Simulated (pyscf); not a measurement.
Structures and frequencies: ωB97X-D3(BJ)/def2-SVP in PySCF. MP2 and CC: frozen core, UHF for open shells. ΔMP2 is the change of the MP2 total energy from the triple- to the quadruple-zeta basis.

Question: PBE/def2-TZVP puts the barrier of `[CH3][C+]=[CH][CH3]` → `[CH2+][CH]=[CH][CH3]` (hydrogen shift; singlet surface; C–H broken, C–H formed) at 17.5 kcal/mol and the reaction energy at -16.6 kcal/mol, from the reactant's lowest minimum found. What do M06-2X/def2-TZVP, ωB97M-D3(BJ)/def2-TZVP, CCSD(T)/def2-TZVPP + ΔMP2(QZVPP) give on the same structures?

Answer: M06-2X: ΔE‡ = 19.0 kcal/mol, ΔE = -17.0 kcal/mol; ωB97M-D3(BJ): ΔE‡ = 19.3 kcal/mol, ΔE = -17.5 kcal/mol; CCSD(T): ΔE‡ = 18.1 kcal/mol, ΔE = -19.0 kcal/mol. PBE's barrier lies under all of them, by 0.6 to 1.7 kcal/mol. Its reaction energy lies over all of them, by 0.4 to 2.4 kcal/mol. On the product side the descent ends in the cis isomer of the methylallyl cation, 3.0 kcal/mol over the lowest minimum found (trans, used for ΔE) and 34.6 kcal/mol under the saddle at ωB97X-D3(BJ). This is the saddle that the search found; another between the same sides may lie lower. The CCSD(T) − MP2 part came from the unnamed code, without density fitting, on the same reference.
